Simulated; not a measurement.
Reactions of C9H20 (`CCCCCCCCC`).

Computed with an electronic-structure code on PBE0-D4/def2-TZVP structures; ΔE is electronic, products minus reactants. CCSD(T)/CBS is the MP2 limit (def2-TZVPP, def2-QZVPP) plus CCSD(T) − MP2 in def2-TZVPP, frozen cores. This one scheme is used for every species. DFT in def2-TZVPP. def2 core potentials past Kr. For I outer-core shells are correlated without core-valence functions, which leaves a few kJ/mol of doubt a bond. Each species was taken in one conformer, which may not be the lowest.

```csv
reaction,CCSD(T)/CBS(def2) (kJ/mol)
`CCCCCCCCC` + `B1CN[SiH2]1` → `CN1CB[SiH2]1` + `CCCCCCCC`,21
`CCCCCCCCC` + H₂S → `CCCCCCCS` + ethane,9
`CCCCCCCCC` + HI → `CCI` + `CCCCCCC`,-7
`CCCCCCCCC` + H₂ → `CCCCC` + `CCCC`,-61
`CCCCCCCCC` + ethanol → `CCCOCC` + `CCCCCC`,32
`CCCCCCCCC` + `C#N` → `CCCCCCCC#N` + ethane,?
`CCCCCCCCC` + acetaldehyde → `CCCCCCCC=O` + propane,?
`CCCCCCCCC` → `CC(C)C(C)C(C)(C)C`,-7
`CCCCCCCCC` + `C=CC(=O)O` → `C=CC(=O)OCC` + `CCCCCCC`,26
`CCCCCCCCC` → `CC(C)CC(C)C(C)C`,?
```

(1) Fill in the missing values. (Estimate.)

Largest T1 diagnostic: 0.015, for `C=CC(=O)O`.

Answers

(1) The program gave: `CCCCCCCCC` + `C#N` → `CCCCCCCC#N` + ethane: -37.7 kJ/mol; `CCCCCCCCC` + acetaldehyde → `CCCCCCCC=O` + propane: -0.6 kJ/mol; `CCCCCCCCC` → `CC(C)CC(C)C(C)C`: -6.4 kJ/mol.

Wall times of runs on species here: CCSD(T)/def2-TZVPP single point (25 runs), 0.1 s to 4.1 min each. They ran on 2 to 6 threads of various AMD EPYC and Arm Neoverse processors (where recorded), plus one NVIDIA H100 GPU for 13 of the runs. Some shared hosts and GPUs; development build.
